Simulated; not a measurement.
C2H7FGaNO (`CC(F)[O][GaH][NH2]`). Charge 0, multiplicity 1.

Z-matrix (Å, degrees):
```
C
C 1 1.508
H 1 1.093 2 109.9
H 1 1.091 2 109.4 3 -119.6
H 1 1.091 2 110.7 3 120.2
F 2 1.407 1 107.4 3 -61.2
O 2 1.360 1 114.2 3 59.9
H 2 1.097 1 111.7 3 -176.1
Ga 7 1.808 2 121.6 1 -79.7
N 9 1.802 7 109.1 2 -164.9
H 9 1.546 7 124.6 2 18.4
H 10 1.004 9 124.4 7 179.4
H 10 1.005 9 122.6 7 5.7
```

(1) List the harmonic frequencies (cm⁻¹, unscaled) at PBE0-D4/def2-TZVP. (An estimate is asked.)

(2) Is this a minimum?

(3) Give the ideal-gas thermochemistry at 298.15 K and 1 bar (rigid rotor, harmonic oscillator; point group C1, symmetry number 1).

## Answers

(1) Computed: 38, 61, 107, 164, 194, 244, 377, 389, 479, 523, 558, 575, 650, 726, 752, 858, 951, 1083, 1146, 1243, 1359, 1385, 1419, 1473, 1479, 1556, 2055, 3037, 3057, 3141, 3152, 3627, 3736.

(2) Yes, all 33 modes are real.

(3) Zero-point energy 248.8 kJ/mol; H(298) − E = 274.7 kJ/mol; entropy 394.5 J/(mol·K), of which translation 171.3, rotation 116.9, vibration 106.2; G(298) − E = 157.1 kJ/mol. Modes under 100 cm⁻¹ are hindered rotations or soft bends, so the harmonic entropy is rough.

Wall times of runs on this molecule (13 atoms): PBE0-D4/def2-TZVP relaxation, 71 s; PBE0-D4/def2-TZVP vibrational analysis, 1.9 min. They ran on one NVIDIA H100 GPU, with 2 threads of AMD EPYC 7R13. The hosts and some GPUs were shared, and the program was a development build.
